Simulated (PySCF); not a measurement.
Orbital gap (eV) of eight silicon and germanium compounds: PBE beside M06-2X, computed with PySCF for isolated molecules in the bases named; differences from unrounded values. The eight are the first of their class met in an unordered collection, after screening for sound electronic states; none was chosen by its value. Each molecule has one DFT geometry for both levels.

| molecule | basis | M06-2X |
|---|---|---|
| C₃H₁₁FSi₂, SMILES CC(C)[SiH2][SiH2]F | def2-TZVP | 9.04 |
| C3H7ClSi, SMILES C/C=C/[SiH2]Cl | def2-TZVP | 9.23 |
| Si(H)2(vinyl)(OMe) (C3H8OSi), SMILES C=C[SiH2]OC | def2-TZVP | 9.61 |
| CH₁₂N₂Si₃, SMILES C[Si](N)(N)[SiH2][SiH3] | def2-TZVP | 8.78 |
| CH12N2Si3, SMILES N[SiH2]C(N)([SiH3])[SiH3] | def2-TZVP | 8.45 |
| Se(Me)(OSiH3) (CH6OSeSi), SMILES C[Se]O[SiH3] | def2-TZVP | 7.32 |
| Si(F)(SH)3 (FH₃S₃Si), SMILES S[Si](S)(S)F | def2-TZVP | 9.94 |
| FH3OS2Si, SMILES O[Si](F)(S)S | def2-TZVP | 9.99 |

Task: Estimate the PBE values and say how PBE differs from M06-2X over the set. (The exact figures need the calculation; the answer reports its results.)

Result: 
```csv
molecule,PBE,difference
"C₃H₁₁FSi₂, SMILES CC(C)[SiH2][SiH2]F",5.14,-3.90
"C3H7ClSi, SMILES C/C=C/[SiH2]Cl",5.07,-4.16
"Si(H)2(vinyl)(OMe) (C3H8OSi), SMILES C=C[SiH2]OC",5.10,-4.51
"CH₁₂N₂Si₃, SMILES C[Si](N)(N)[SiH2][SiH3]",4.93,-3.85
"CH12N2Si3, SMILES N[SiH2]C(N)([SiH3])[SiH3]",4.46,-3.99
"Se(Me)(OSiH3) (CH6OSeSi), SMILES C[Se]O[SiH3]",2.95,-4.37
"Si(F)(SH)3 (FH₃S₃Si), SMILES S[Si](S)(S)F",5.66,-4.28
"FH3OS2Si, SMILES O[Si](F)(S)S",5.72,-4.27
```
PBE lies below M06-2X in 8 and above it in 0 of the eight; the mean signed difference is -4.17 and the largest -4.51 eV.
